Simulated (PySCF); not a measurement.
MoO₄, charge -2, triplet, at a GFN2-xTB geometry of the parent state (such geometries of metal compounds can be far from the true shape) (another spin typed on purpose, not shown lowest) (core potentials on Mo); R2SCAN/def2-SV(P) in PySCF.

PySCF was given this input:
```python
from pyscf import gto, scf, dft

mol = gto.Mole()
mol.atom = '''
    Mo    0.00000000   -0.00000000    0.00000000
    O     1.39196717   -0.30250817   -0.96057373
    O     0.47788879    0.29669542    1.62338530
    O    -0.83104508    1.37333660   -0.61245111
    O    -1.03881088   -1.36752385   -0.05036046
'''
mol.basis = 'def2-sv(p)'
mol.ecp = {'Mo': 'def2-sv(p)'}
mol.charge = -2
mol.spin = 2
mol.verbose = 4
mol.build()

mf = dft.UKS(mol)
mf.xc = 'r2scan'
mf.kernel()
mf.analyze()
```

Write the output that PySCF gives for this input, abridged.


```
PySCF version 2.14.0

[INPUT] verbose = 4
[INPUT] num. atoms = 5
[INPUT] num. electrons = 48
[INPUT] charge = -2
[INPUT] spin (= nelec alpha-beta = 2S) = 2
[INPUT] symmetry False subgroup None
[INPUT] Mole.unit = angstrom
[INPUT] Symbol           X                Y                Z      unit          X                Y                Z       unit  Magmom
[...]
nuclear repulsion = 210.414390792091
number of shells = 34
number of NR pGTOs = 146
number of NR cGTOs = 80
basis = def2-sv(p)
ecp = {'Mo': 'def2-sv(p)'}

******** <class 'pyscf.dft.uks.UKS'> ********
method = UKS
initial guess = minao
damping factor = 0
level_shift factor = 0
DIIS = <class 'pyscf.scf.diis.CDIIS'>
diis_start_cycle = 1
diis_space = 8
diis_damp = 0
SCF conv_tol = 1e-09
SCF conv_tol_grad = None
SCF max_cycles = 50
direct_scf = True
direct_scf_tol = 1e-13
number electrons alpha = 25  beta = 23
XC library pyscf.dft.libxc version 7.1.2
    S. Lehtola, C. Steigemann, M. J. T. Oliveira, and M. A. L. Marques,  SoftwareX 7, 1–5 (2018)
XC functionals = r2scan
    J. W. Furness, A. D. Kaplan, J. Ning, J. P. Perdew, and J. Sun,  J. Phys. Chem. Lett. 11, 8208–8215 (2020)
    J. W. Furness, A. D. Kaplan, J. Ning, J. P. Perdew, and J. Sun,  J. Phys. Chem. Lett. 11, 9248–9248 (2020)
    J. W. Furness, A. D. Kaplan, J. Ning, J. P. Perdew, and J. Sun,  J. Phys. Chem. Lett. 11, 8208–8215 (2020)
    J. W. Furness, A. D. Kaplan, J. Ning, J. P. Perdew, and J. Sun,  J. Phys. Chem. Lett. 11, 9248–9248 (2020)
radial grids:
    Treutler-Ahlrichs [JCP 102, 346 (1995); DOI:10.1063/1.469408] (M4) radial grids

becke partition: Becke, JCP 88, 2547 (1988); DOI:10.1063/1.454033
pruning grids: <function nwchem_prune>
grids dens level: 3
symmetrized grids: False
atomic radii adjust function: <function treutler_atomic_radii_adjust>
small_rho_cutoff = 0
Set gradient conv threshold to 3.16228e-05
tot grids = 78768
init E= -361.386263812438

cycle= 1 E= -368.087532519645  delta_E= -6.7  |g|= 1.15  |ddm|= 2.55

cycle= 2 E= -364.578416019738  delta_E= 3.51  |g|= 2.88  |ddm|= 7.33

cycle= 3 E= -367.704771755655  delta_E= -3.13  |g|= 1.37  |ddm|= 5.73

cycle= 4 E= -368.41207382044  delta_E= -0.707  |g|= 0.714  |ddm|= 2.56

cycle= 5 E= -368.356467276728  delta_E= 0.0556  |g|= 0.732  |ddm|= 4.84

cycle= 6 E= -368.638921222303  delta_E= -0.282  |g|= 0.195  |ddm|= 4.92

cycle= 7 E= -368.627555798723  delta_E= 0.0114  |g|= 0.254  |ddm|= 0.701

cycle= 8 E= -368.638912149884  delta_E= -0.0114  |g|= 0.207  |ddm|= 0.506

cycle= 9 E= -368.659426602441  delta_E= -0.0205  |g|= 0.0325  |ddm|= 0.36

cycle= 10 E= -368.659390746263  delta_E= 3.59e-05  |g|= 0.0383  |ddm|= 0.101

cycle= 11 E= -368.659974718671  delta_E= -0.000584  |g|= 0.0195  |ddm|= 0.0587

cycle= 12 E= -368.660133252282  delta_E= -0.000159  |g|= 0.00849  |ddm|= 0.0316

cycle= 13 E= -368.660171735806  delta_E= -3.85e-05  |g|= 0.00288  |ddm|= 0.0188

cycle= 14 E= -368.660168866638  delta_E= 2.87e-06  |g|= 0.00382  |ddm|= 0.00532

cycle= 15 E= -368.660175024019  delta_E= -6.16e-06  |g|= 0.00172  |ddm|= 0.00703

cycle= 16 E= -368.660176621596  delta_E= -1.6e-06  |g|= 0.000195  |ddm|= 0.00613

cycle= 17 E= -368.660176549339  delta_E= 7.23e-08  |g|= 0.000461  |ddm|= 0.001

cycle= 18 E= -368.660176652334  delta_E= -1.03e-07  |g|= 0.000135  |ddm|= 0.00108

cycle= 19 E= -368.660176663556  delta_E= -1.12e-08  |g|= 0.000105  |ddm|= 0.000614

cycle= 20 E= -368.660176665675  delta_E= -2.12e-09  |g|= 0.000107  |ddm|= 0.000234

cycle= 21 E= -368.660176667109  delta_E= -1.43e-09  |g|= 0.000128  |ddm|= 0.000355

cycle= 22 E= -368.660176667434  delta_E= -3.25e-10  |g|= 0.000129  |ddm|= 6.36e-05

cycle= 23 E= -368.66017666839  delta_E= -9.56e-10  |g|= 0.000116  |ddm|= 7.4e-05

cycle= 24 E= -368.660176666565  delta_E= 1.83e-09  |g|= 0.000106  |ddm|= 0.000327

cycle= 25 E= -368.660176669384  delta_E= -2.82e-09  |g|= 8.11e-05  |ddm|= 9.4e-05

cycle= 26 E= -368.660176663387  delta_E= 6e-09  |g|= 0.000182  |ddm|= 0.000714

[...]

cycle= 43 E= -368.660176483218  delta_E= 2.03e-08  |g|= 4.67e-05  |ddm|= 0.0115

cycle= 44 E= -368.660176478094  delta_E= 5.12e-09  |g|= 3.42e-05  |ddm|= 0.00778

cycle= 45 E= -368.660176478259  delta_E= -1.65e-10  |g|= 2.4e-05  |ddm|= 0.00079

Extra cycle  E= -368.660176424243  delta_E= 5.4e-08  |g|= 0.000339  |ddm|= 0.000517
SCF not converged.
SCF energy = -368.660176424243 after 50 cycles  <S^2> = 2.01529  2S+1 = 3.0101761
**** SCF Summaries ****
Total Energy =                        -368.660176424243275
Nuclear Repulsion Energy =             210.414390792090842
One-electron Energy =                 -966.774081767975531
Two-electron Energy =                  387.699514551641414
Two-electron Coulomb Energy =          430.086668772972075
DFT Exchange-Correlation Energy =      -42.387154221330640
**** MO energy ****
                             alpha | beta                alpha | beta
[...]
spin_pop of  0 Mo 4s       -0.00005
spin_pop of  0 Mo 5s        0.62640
spin_pop of  0 Mo 6s        0.16874
spin_pop of  0 Mo 7s        0.00037
spin_pop of  0 Mo 8s        0.07533
spin_pop of  0 Mo 4px      -0.00004
spin_pop of  0 Mo 4py      -0.00095
spin_pop of  0 Mo 4pz      -0.00246
spin_pop of  0 Mo 5px      -0.00043
spin_pop of  0 Mo 5py       0.00002
spin_pop of  0 Mo 5pz       0.00004
spin_pop of  0 Mo 6px      -0.00040
spin_pop of  0 Mo 6py       0.00140
spin_pop of  0 Mo 6pz      -0.00251
spin_pop of  0 Mo 4dxy     -0.04548
spin_pop of  0 Mo 4dyz     -0.01804
spin_pop of  0 Mo 4dz^2    -0.01558
spin_pop of  0 Mo 4dxz     -0.01683
spin_pop of  0 Mo 4dx2-y2   -0.03025
spin_pop of  0 Mo 5dxy     -0.00888
spin_pop of  0 Mo 5dyz     -0.00345
spin_pop of  0 Mo 5dz^2    -0.00356
spin_pop of  0 Mo 5dxz     -0.00241
spin_pop of  0 Mo 5dx2-y2   -0.00113
spin_pop of  1 O 1s       -0.00000
spin_pop of  1 O 2s        0.02534
spin_pop of  1 O 3s        0.00521
spin_pop of  1 O 2px       0.00797
spin_pop of  1 O 2py       0.27756
spin_pop of  1 O 2pz       0.01450
spin_pop of  1 O 3px       0.00035
spin_pop of  1 O 3py      -0.00114
spin_pop of  1 O 3pz      -0.00004
spin_pop of  1 O 3dxy      0.00001
spin_pop of  1 O 3dyz      0.00003
spin_pop of  1 O 3dz^2    -0.00000
spin_pop of  1 O 3dxz      0.00007
spin_pop of  1 O 3dx2-y2   -0.00001
spin_pop of  2 O 1s       -0.00000
spin_pop of  2 O 2s        0.02525
spin_pop of  2 O 3s        0.00523
spin_pop of  2 O 2px       0.00725
spin_pop of  2 O 2py       0.26532
spin_pop of  2 O 2pz       0.01357
spin_pop of  2 O 3px      -0.00061
spin_pop of  2 O 3py      -0.00269
spin_pop of  2 O 3pz       0.00089
spin_pop of  2 O 3dxy     -0.00001
spin_pop of  2 O 3dyz      0.00002
spin_pop of  2 O 3dz^2     0.00004
spin_pop of  2 O 3dxz      0.00000
spin_pop of  2 O 3dx2-y2    0.00001
spin_pop of  3 O 1s       -0.00000
spin_pop of  3 O 2s        0.02532
spin_pop of  3 O 3s        0.00519
spin_pop of  3 O 2px       0.03895
spin_pop of  3 O 2py       0.01334
spin_pop of  3 O 2pz       0.24047
spin_pop of  3 O 3px      -0.00030
spin_pop of  3 O 3py       0.00038
spin_pop of  3 O 3pz      -0.00243
spin_pop of  3 O 3dxy      0.00005
spin_pop of  3 O 3dyz      0.00002
spin_pop of  3 O 3dz^2    -0.00001
spin_pop of  3 O 3dxz     -0.00002
spin_pop of  3 O 3dx2-y2   -0.00001
spin_pop of  4 O 1s       -0.00000
spin_pop of  4 O 2s        0.02531
spin_pop of  4 O 3s        0.00528
spin_pop of  4 O 2px       0.03773
spin_pop of  4 O 2py       0.01501
spin_pop of  4 O 2pz       0.23453
spin_pop of  4 O 3px      -0.00014
spin_pop of  4 O 3py       0.00050
spin_pop of  4 O 3pz      -0.00313
spin_pop of  4 O 3dxy      0.00006
spin_pop of  4 O 3dyz     -0.00000
spin_pop of  4 O 3dz^2    -0.00001
spin_pop of  4 O 3dxz     -0.00002
spin_pop of  4 O 3dx2-y2   -0.00001
In total            25.00000 | 23.00000

WARN: System has nonzero charge -2; the dipole moment is origin-dependent.
Location of origin: [0. 0. 0.]

Dipole moment(X, Y, Z, Debye): -0.01042, -0.01015,  0.02791
```

Convergence was not reached.
